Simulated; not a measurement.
`O[SiH2]C(O)O` and `OC(O)F` differ in one atom or group.

PBE0-D4/def2-TZVP geometries, multiplicity 1. Each molecule was computed in one conformer, which needn't be the lowest.

```tsv
property	`O[SiH2]C(O)O`
HOMO energy (PBE/def2-TZVPP) / eV	-6.24
LUMO energy (PBE/def2-TZVPP) / eV	-0.89
HOMO–LUMO gap (PBE/def2-TZVPP) / eV	5.35
size of the dipole moment (ωB97M-V/def2-TZVPP) / D	1.32
HOMO–LUMO gap (ωB97M-V/def2-TZVPP) / eV	11.67
HOMO energy (ωB97M-V/def2-TZVPP) / eV	-10.06
```

Q: Give the same properties after the change, and the shifts. (An estimate is asked.)

A: Computed: 
| property | `OC(O)F` | shift |
| --- | --- | --- |
| HOMO energy (PBE/def2-TZVPP) / eV | -7.24 | -1.00 |
| LUMO energy (PBE/def2-TZVPP) / eV | 0.05 | 0.94 |
| HOMO–LUMO gap (PBE/def2-TZVPP) / eV | 7.30 | 1.95 |
| size of the dipole moment (ωB97M-V/def2-TZVPP) / D | 2.13 | 0.81 |
| HOMO–LUMO gap (ωB97M-V/def2-TZVPP) / eV | 13.88 | 2.21 |
| HOMO energy (ωB97M-V/def2-TZVPP) / eV | -11.55 | -1.49 |

With PBE0 the HOMO falls by 1.33 eV and the LUMO rises by 0.93 eV, so the gap widens by about 2.26 eV. PBE moves the HOMO by -1.00 eV and ωB97M-V by -1.49 eV. Dipoles are sizes alone; their direction can turn.

Positive LUMOs are unbound, so they and the gaps depend on the basis.

Wall-clock times of runs on species here (7 to 11 atoms): PBE0-D4/def2-TZVPP single point (2 runs), 2.1 to 2.5 s each on 2 to 4 threads; PBE0-D4/def2-TZVP vibrational analysis, 60 s on 2 threads. They ran on Arm Neoverse V1 or Arm Neoverse V2. The hosts were shared, and the program was a development build.
